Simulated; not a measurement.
Am LXXV, 21 electrons, occupied as [Ar] 3d3. Calculated with a radial shooting solver on a logarithmic mesh with Libxc functionals: non-relativistic Kohn-Sham, PBE, spin-polarised, spherical densities, point nucleus; open shells are filled with parallel spins first (spin-orbit coupling, left out, can overturn this in heavy ions); relativity is left out, which matters for an element this heavy.

Normalised radial functions P(r) = r R(r), r in bohr:

```
   r/bohr * 3s up (the largest magnitude, 2.94, reaches the edge; | marks zero)
 0.000816                             | *
 0.001021                             |  *
 0.001267                             |  *
 0.001572                             |   *
 0.001952                             |    *
 0.002422                             |     *
 0.003006                             |      *
 0.003761                             |       *
 0.004668                             |       *
 0.005793                             |        *
  0.00719                             |         *
 0.008923                             |         *
  0.01107                             |        *
  0.01385                             |      *
   0.0172                             |   *
  0.02134                            *|
  0.02649                      *      |
  0.03287                 *           |
   0.0408             *               |
  0.05104             *               |
  0.06335                   *         |
  0.07862                             *
  0.09758                             |            *
   0.1211                             |                      *
   0.1515                             |                          *
    0.188                             |                      *
   0.2334                             |             *
   0.2896                             |     *
   0.3595                             | *
   0.4461                             *
```

3s up: eigenvalue -9853.6 eV, 2 radial nodes at r = 0.0204, 0.0787 bohr, <r> = 0.156 bohr, 90 % of the charge inside 0.226 bohr.

Timing: the calculation behind this took 0.1 s on one thread (processor not recorded).
